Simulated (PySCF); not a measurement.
Intended: C₃H₈N (SMILES [CH2]NCC), doublet, geometry from GFN2-xTB, CASSCF(7,5)/STO-3G run with PySCF.

Here is a job for PySCF.
```python
from pyscf import gto, scf, mcscf
import numpy

mol = gto.M(
    atom='''
C     1.836349    0.514689    0.147429
N     0.468593    0.430226    0.369824
C    -0.349125   -0.325359   -0.548988
C    -1.735811   -0.550446    0.040664
H     2.312461   -0.379577   -0.210059
H     2.382482    1.151166    0.817626
H     0.048350    1.307125    0.651418
H    -0.441897    0.178904   -1.525554
H     0.147689   -1.284751   -0.717427
H    -1.657577   -1.054129    1.000803
H    -2.333693   -1.162700   -0.628923
H    -2.246444    0.399081    0.188719
''',
    basis='sto-3g',
    charge=0,
    spin=1,
    verbose=4,
)

mf = scf.ROHF(mol)
mf.kernel()
mc = mcscf.CASSCF(mf, 5, 7)
mc.fix_spin_(ss=0.75)
mc.max_cycle_macro = 1
mc.kernel()
occ = numpy.linalg.eigvalsh(mc.fcisolver.make_rdm1(mc.ci, mc.ncas, mc.nelecas))[::-1]
ss = mc.fcisolver.spin_square(mc.ci, mc.ncas, mc.nelecas)[0]
print('natural occupations', occ.round(4), ' <S^2>', round(ss, 4))
```

The log (banner, timings and long lists left out):

```
******** <class 'pyscf.mcscf.mc1step.CASSCF'> ********
CAS (4e+3e, 5o), ncore = 13, nvir = 10
max_cycle_macro = 1
max_cycle_micro = 4
conv_tol = 1e-07
conv_tol_grad = None
orbital rotation max_stepsize = 0.02
orbital rotation threshold for CI restart = 0.01
augmented hessian ah_max_cycle = 30
augmented hessian ah_conv_tol = 1e-12
augmented hessian ah_linear dependence = 1e-14
augmented hessian ah_level shift = 1e-08
augmented hessian ah_start_tol = 2.5
augmented hessian ah_start_cycle = 3
augmented hessian ah_grad_trust_region = 3
kf_trust_region = 3
kf_interval = 4
ci_response_space = 4
ci_grad_trust_region = 3
with_dep4 0
natorb = False
canonicalization = True
sorting_mo_energy = False
ao2mo_level = 2
internal_rotation = False
******** <class 'pyscf.fci.addons.SpinPenaltyFCISolver'> ********
max. cycles = 50
conv_tol = 1e-08
davidson only = True
linear dependence = 1e-12
level shift = 0.001
max iter space = 12
nroots = 1
pspace_size = 400
spin = None
CASCI E = -170.553453725167  S^2 = 0.7500000
Set conv_tol_grad to 0.000316228
macro iter   1 (  7 JK    2 micro), CASSCF E = -170.554244386525  dE = -7.90661358e-04  S^2 = 0.7500000
               |grad[o]|=0.00291  |grad[c]|=0.00324  |ddm|=0.00269  |maxRot[o]|=0.0699
1-step CASSCF not converged,   1 macro (  7 JK   2 micro) steps
CASSCF canonicalization
Density matrix diagonal elements [1.99851167 1.99907777 1.99931587 1.00006011 0.00303458]
CASSCF energy = -170.554244386525
CASCI E = -170.554244386525  E(CI) = -9.58273457017097  S^2 = 0.7500000
natural occupations [1.9996 1.9994 1.998  1.0001 0.003 ]  <S^2> 0.75
```

**Question.** What went wrong, and how is it mended?

**Answer.** max_cycle_macro is too small. The run doesn't converge: `1-step CASSCF not converged,   1 macro (  7 JK   2 micro) steps`. Mend: leave the default.
```diff
 mc.fix_spin_(ss=0.75)
-mc.max_cycle_macro = 1
 mc.kernel()
```
The mended run converges to -170.56908 Eh.
